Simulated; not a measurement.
Exchange energies: the exact (Fock) value of the Kohn-Sham orbitals and density-functional approximations, in hartree. Species: Cu [Ar] 3d10 4s1; Cs [Xe] 6s1; Eu [Xe] 4f7 6s2; Hs+ [Rn] 5f14 6d5 7s2; Ne [Ne]. Method: non-relativistic Kohn-Sham, LDA (Slater exchange, Perdew-Wang correlation), spin-polarised, spherical densities, point nucleus; computed with a radial shooting solver on a logarithmic mesh with Libxc functionals. Every spin shell is full or empty, so the densities are truly spherical. Functionals are evaluated on that one density, not self-consistently.

functional	Cu	Cs	Eu	Hs+	Ne
exact	-65.4876	-183.954	-230.211	-560.999	-12.0082
LDA	-61.822	-175.35	-220.57	-542.39	-10.967
B88	-65.860	-183.99	-230.68	-561.24	-12.064
revPBE	-65.685	-183.40	-229.94	-559.50	-12.062
PW91	-65.827	-183.94	-230.63	-561.16	-12.043
AM05	-62.177	-175.90	-221.16	-543.22	-11.128
SOGGA	-64.002	-179.89	-225.85	-552.03	-11.586
r2SCAN	-65.714	-183.70	-230.12	-559.57	-12.060
MS2	-65.547	-182.82	-229.06	-557.13	-12.086

Time and hardware: 5 timed runs behind this needed 0.16 to 0.53 s of wall time each (median 0.36 s), on one thread (processor not recorded).
